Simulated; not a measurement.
A geometry optimisation was started from the structure below. [Mo(O)2(OH)]+, multiplicity 1.

```xyz
5

Mo     0.4383    -0.0718     0.5282
O      1.6878    -0.7748    -0.3066
O     -0.3583    -1.1664     1.4543
O     -0.5763     0.8169    -0.5211
H     -1.1916     1.1961    -1.1547
```
Charge +1, spin multiplicity 1.

Q: Where does a relaxation with PBE0/def2-TZVP with def2 ECPs, unrestricted as run take it?

A: After 19 energy evaluations the energy has fallen by 7.06 kcal/mol and the intended bonds are there, in a shape that is pyramidal, angles summing to 324°. The end point (C1): minimum.

Final distances Mo1–O2 1.645 Å, Mo1–O3 1.646 Å, Mo1–O4 1.806 Å; angles at Mo1 105, 109, 110°.

No other multiplicity that converged ends lower. At the end point <S²> = 0.00. Spin–orbit coupling is left out, which matters for heavy atoms. Bonds are judged by distance (1.2 times the sum of covalent radii, 1.32 for bridging hydrogen, 1.5 where pieces are held stiffly; atoms across a flat four-ring of two O, N, S or halogen bridges, and doubly bridged s-block atoms, are not joined).
